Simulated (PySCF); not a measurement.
A species of formula C7H11OP has this rotational fingerprint, computed with PBE0-D3(BJ)/def2-SVP geometry optimisation, gas phase (PySCF 2.14.0):

```
Rotational constants : A = 1911, B = 1201, C = 1062 MHz
Dipole components    : |μa| = 1.20 D, |μb| = 2.06 D, |μc| = 0.01 D
Inertial defect      : -209.52 u·Å²
κ                    : -0.67
```

Question: Which structure is it? (One computed conformer of each.)
A. `[CH:1]#[C:2][P:3]1(=[CH2:4])[CH2:5][CH2:6][O:7][CH2:8][CH2:9]1` with C2–P3–C5–C6 66°, P3–C5–C6–O7 57°, C5–C6–O7–C8 -68°, C6–O7–C8–C9 69°
B. `[CH3:1][C:2](=[O:3])[CH2:4][P:5]1[CH2:6][CH:7]=[CH:8][CH2:9]1` with C1–C2–C4–P5 -88°, C2–C4–P5–C6 -169°, C4–P5–C6–C7 84°, P5–C6–C7–C8 10°, C7–C8–C9–P5 -10°, C4–P5–C9–C8 -85°
C. `[CH3:1][O:2][c:3]1[cH:4][c:5]([CH3:6])[pH:7][c:8]1[CH3:9]` with C1–O2–C3–C4 3°
D. `[CH2:1]=[CH:2][C:3]1=[C:4]([O:5][CH3:6])[PH:7][CH2:8][CH2:9]1` with C1–C2–C3–C4 174°, C3–C4–O5–C6 167°, C3–C4–P7–C8 -11°, C4–P7–C8–C9 22°, P7–C8–C9–C3 -29°, C2–C3–C9–C8 -162°
E. `[CH2:1]=[CH:2]/[C:3]([O:4][CH3:5])=[P:6]\[CH:7]1[CH2:8][CH2:9]1` with C1–C2–C3–O4 2°, C2–C3–O4–C5 180°, C3–P6–C7–C8 -152°

Answer: A. It is C#CP1(=C)CCOCC1, an asymmetric top, point group C1. The candidates at the same level (rigid rotor, commonest isotopes):

| SMILES | A (MHz) | B (MHz) | C (MHz) | μa (D) | μb (D) | μc (D) | Δ (u·Å²) | point group | rotor |
| --- | --- | --- | --- | --- | --- | --- | --- | --- | --- |
| CC(=O)CP1CC=CC1 | 2803 | 906.8 | 800.2 | 1.03 | 1.96 | 0.85 | -106.10 | C1 | asymmetric top |
| C#CP1(=C)CCOCC1 | 1911 | 1201 | 1062 | 1.20 | 2.06 | 0.01 | -209.52 | C1 | asymmetric top |
| C=C/C(OC)=P\C1CC1 | 2189 | 932.5 | 686.1 | 0.29 | 0.54 | 0.06 | -36.22 | C1 | asymmetric top |
| COc1cc(C)[pH]c1C | 1875 | 1169 | 734.1 | 0.32 | 1.99 | 0.53 | -13.66 | C1 | asymmetric top |
| C=CC1=C(OC)PCC1 | 1800 | 1210 | 744.3 | 0.88 | 0.33 | 0.06 | -19.23 | C1 | asymmetric top |

`CC(=O)CP1CC=CC1` has A 47 % too high; `C=C/C(OC)=P\C1CC1` has C 35 % too low; `COc1cc(C)[pH]c1C` has C 31 % too low; `C=CC1=C(OC)PCC1` has C 30 % too low. No structure here is proved a minimum.

Timing: 5 timed runs behind this (PBE0-D3(BJ)/def2-SVP geometry optimisation; inputs of 20 atoms) took 99 s to 4 min of wall time each (median 2.4 min), on one thread of various Arm Neoverse and Intel Xeon processors. The hosts were shared with other jobs.
